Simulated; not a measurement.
Species: Ag III. Configuration: [Kr] 4d9. Calculated with a radial shooting solver on a logarithmic mesh with Libxc functionals: scalar-relativistic Kohn-Sham, r2SCAN, spin-unpolarised, spherical densities, finite nucleus; meta-GGA in the generalised Kohn-Sham scheme; Fermi nuclear charge, rms radius 4.5454 fm.

Local quantities along the radius. ELF = 1/(1 + alpha^2) is the electron localisation function; alpha = (tau - tau_W)/tau_unif compares the Pauli kinetic energy density with that of the uniform gas; s = |grad rho|/(2 (3 pi^2)^(1/3) rho^(4/3)) is the reduced gradient. tau is taken from the large components.

| r (bohr) | ELF | alpha | s |
|---|---|---|---|
| 0.00122 | 0.999 | 0.02257 | 0.6853 |
| 0.001588 | 0.999 | 0.02270 | 0.6178 |
| 0.002068 | 0.999 | 0.02338 | 0.5683 |
| 0.002693 | 0.999 | 0.02475 | 0.5337 |
| 0.003507 | 0.999 | 0.02708 | 0.5118 |
| 0.004566 | 0.999 | 0.03084 | 0.5011 |
| 0.005946 | 0.999 | 0.03687 | 0.5012 |
| 0.007805 | 0.998 | 0.04720 | 0.5130 |
| 0.01016 | 0.996 | 0.06477 | 0.5369 |
| 0.01323 | 0.991 | 0.09763 | 0.5750 |
| 0.01723 | 0.974 | 0.1646 | 0.6285 |
| 0.02244 | 0.911 | 0.3129 | 0.6920 |
| 0.02922 | 0.707 | 0.6442 | 0.7344 |
| 0.03804 | 0.405 | 1.211 | 0.6689 |
| 0.04994 | 0.319 | 1.462 | 0.4419 |
| 0.06502 | 0.503 | 0.9937 | 0.2888 |
| 0.08467 | 0.724 | 0.6181 | 0.3272 |
| 0.1102 | 0.742 | 0.5902 | 0.4576 |
| 0.1436 | 0.493 | 1.014 | 0.5466 |
| 0.1869 | 0.303 | 1.516 | 0.3615 |
| 0.2434 | 0.548 | 0.9078 | 0.2123 |
| 0.3195 | 0.767 | 0.5519 | 0.3663 |
| 0.416 | 0.668 | 0.7057 | 0.6396 |
| 0.5417 | 0.217 | 1.900 | 0.7107 |
| 0.7054 | 0.368 | 1.309 | 0.2270 |
| 0.9185 | 0.750 | 0.5775 | 0.3380 |
| 1.196 | 0.713 | 0.6351 | 0.5972 |
| 1.557 | 0.479 | 1.044 | 0.9338 |
| 2.044 | 0.192 | 2.052 | 1.497 |
| 2.662 | 0.047 | 4.479 | 2.658 |
| 3.466 | 0.006 | 12.82 | 5.739 |
| 4.513 | 0.000 | 57.88 | 15.83 |

On this mesh the ELF has minima near r = 0.050, 0.19, 0.62 bohr, which separate the shells, and maxima near 0.096 (0.76), 0.32 (0.77), 1.1 (0.76).

Self-consistent cycle (total energy in hartree, residual of the potential): 1: -5309.714243, 7e+00; 2: -5314.129584, 3e+00; 3: -5315.480237, 7e-01; 4: -5315.533843, 4e-01; 5: -5315.569584, 1e-02; 6: -5315.569611, 2e-03; 7: -5315.569609, 1e-03; 8: -5315.569603, 6e-05; 9: -5315.569603, 8e-06; 10: -5315.569603, 6e-06; 11: -5315.569603, 3e-06.

Timing: the calculation behind this took 0.09 s (wall time) on one thread of AMD EPYC 7R43. The host was shared with other jobs.
